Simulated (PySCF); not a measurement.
A survey of 31P NMR shifts

Theory: geometry: GFN2-xTB, NMR shieldings at PBE0/pcSseg-1/GIAO, in PySCF 2.14 (equivalent nuclei averaged, single conformer, no solvent, relativity neglected).

Shieldings were converted by a linear fit to measured shifts: 31P (scatter 18.1 ppm rms vs H3PO4, solution or neat liquid). Occasional misses reach two or three times the rms, and more in compound classes unlike the fitted ones.

Question: Give the 31P shifts of `C=C[SiH2][Si@H](F)P`, `Cc1cpcc(C)c1`, `Cc1ccpcc1C`, `CCc1ccccp1`.

Answer: 
```
           compound                                     environment  δ (ppm)
C=C[SiH2][Si@H](F)P                    phosphorus bonded to Si, 2 H   -230.5
       Cc1cpcc(C)c1  phosphorus bonded to 2 C, in a 6-membered ring    202.5
         Cc1ccpcc1C  phosphorus bonded to 2 C, in a 6-membered ring    187.7
         CCc1ccccp1  phosphorus bonded to 2 C, in a 6-membered ring    194.8
```

Question: Order these by 31P shift, lowest first.
A. C=CPC
B. C1CPC1
C. F[Si@@H](P)/C=C/[SiH3]
D. C=Cc1ccp(C)c1
E. Cc1cccc(C)p1
F. F/C([SiH3])=C\[SiH2]P

Answer: F (-246.2 ppm, phosphorus bonded to Si, 2 H), C (-217.0 ppm, phosphorus bonded to Si, 2 H), A (-60.6 ppm, phosphorus bonded to 2 C, H), B (-39.8 ppm, phosphorus bonded to 2 C, H, in a 4-membered ring), D (-10.3 ppm, ring phosphorus), E (189.3 ppm, phosphorus bonded to 2 C, in a 6-membered ring).

Timing: 10 timed runs behind this (PBE0/pcSseg-1 NMR shielding; inputs of 11 to 17 atoms) needed 6.7 to 74 s of wall time each (median 30 s), on one thread of various Arm Neoverse and Intel Xeon processors (where recorded). Some hosts were shared with other jobs, which can slow a run.
